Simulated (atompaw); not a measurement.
**Pseudopotential generation for Sb: PAW (atompaw), PBEsol, scalar-relativistic.**

- Element: antimony
- Generator: atompaw 4.2.0.5
- Type: PAW
- Functional: PBEsol
- Relativity: scalar-relativistic
- Frozen core: [Kr] 4d10
- Valence charge: 5
- Reference configuration: 5s1.75 5p3.25
- Partial waves: 5s (bound): rc 2.15 bohr; 5s channel at -0.25 Ry: rc 1.50 bohr; 5p (bound): rc 2.15 bohr; 5p channel at 5 Ry: rc 2.15 bohr
- Local potential: troulliermartins scheme with l = 2 at 0 Ry, radius 1.75 bohr
- Core correction: smooth core density matched at 1.40 bohr
- Augmentation charge: sinc compensation charge, radius 2.00 bohr; PAW radius 2.15 bohr; waves and projectors: custom rrkj vanderbiltortho

All-electron outer shells of the reference configuration (PBEsol, scalar-relativistic, ld1.x):

```csv
shell,level (eV),outermost node (bohr),outermost maximum (bohr)
4p,-102.00,0.39,0.76
4d,-33.81,0.38,0.84
5s,-13.08,0.95,1.88
5p,-4.99,1.04,2.32
```

Is a potential produced?

No. atompaw 4.2.0.5 stopped with "atompaw: The overlap operator has at least one negative eigenvalue!": the overlap operator built from these waves and projectors is not positive definite.

The atompaw run behind this lasted 2.6 s of wall time on one thread (processor not recorded).
